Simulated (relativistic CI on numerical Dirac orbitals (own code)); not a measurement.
# Slater and spin-orbit integrals, Cf⁵⁷⁺

Method of calculation: Dirac-Coulomb-Breit CI, orbitals from a KLI potential per configuration, a model potential for QED, unscaled Slater integrals (own radial code, finite nucleus).

Slater integrals F^k, G^k are unscaled and averaged over j, outside the closed core [Ar] 3d10; ζ comes from projecting the Hamiltonian with its Breit term on Σ l·s of the shell.

- 4s2 4p6 4d5: F^2(4d,4d) = 351550, F^4(4d,4d) = 239520, ζ(4d) = 257470 cm⁻¹; <r>(4d) = 0.2829, <r^2>(4d) = 0.09166 (bohr units).
- 4s2 4p6 4d4 4f: F^2(4d,4d) = 351370, F^4(4d,4d) = 239390, ζ(4d) = 257230, F^2(4d,4f) = 355950, F^4(4d,4f) = 230410, G^1(4d,4f) = 342510, G^3(4d,4f) = 242910, G^5(4d,4f) = 180570, ζ(4f) = 55302 cm⁻¹; <r>(4d) = 0.283, <r^2>(4d) = 0.09178, <r>(4f) = 0.259, <r^2>(4f) = 0.07562 (bohr units).
- 4s2 4p5 4d6: ζ(4p) = 2.2099e+06, F^2(4d,4d) = 351490, F^4(4d,4d) = 239470, F^2(4p,4d) = 350900, G^1(4p,4d) = 430730, G^3(4p,4d) = 276320, ζ(4d) = 256850 cm⁻¹; <r>(4p) = 0.2821, <r^2>(4p) = 0.09054, <r>(4d) = 0.2829, <r^2>(4d) = 0.09169 (bohr units).

(1) Give the Racah parameters of the d shell in 4s2 4p6 4d5.

Averages of the first 9 configurations, taken without configuration mixing, which lowers the lowest level and can move excited configurations by several eV; other configurations of the list can lie among them:

```
     Configuration  Parity  States  Average energy above the lowest level (eV)
       4s2 4p6 4d5    even     252                                       162.9
    4s2 4p6 4d4 4f     odd    2940                                       518.0
       4s2 4p5 4d6     odd    1260                                       621.2
     4s 4p6 4d5 4f     odd    7056                                      1436.6
           4p6 4d7    even     120                                      2013.7
           4p5 4d8     odd     270                                      2467.5
   4s2 4p6 4d3 5s2    even     120                                      2252.7
4s2 4p6 4d2 4f 5s2     odd     630                                      2605.9
 4s 4p6 4d3 4f 5s2     odd    3360                                      3526.3
```

## Answers

(1) B = F²/49 − 5F⁴/441 = 4459 cm⁻¹ and C = 35F⁴/441 = 19009 cm⁻¹.

The run behind this took 1.2 s of wall time on one thread of Intel Xeon Platinum 8488C (Sapphire Rapids). The host was shared, so the time is rough.
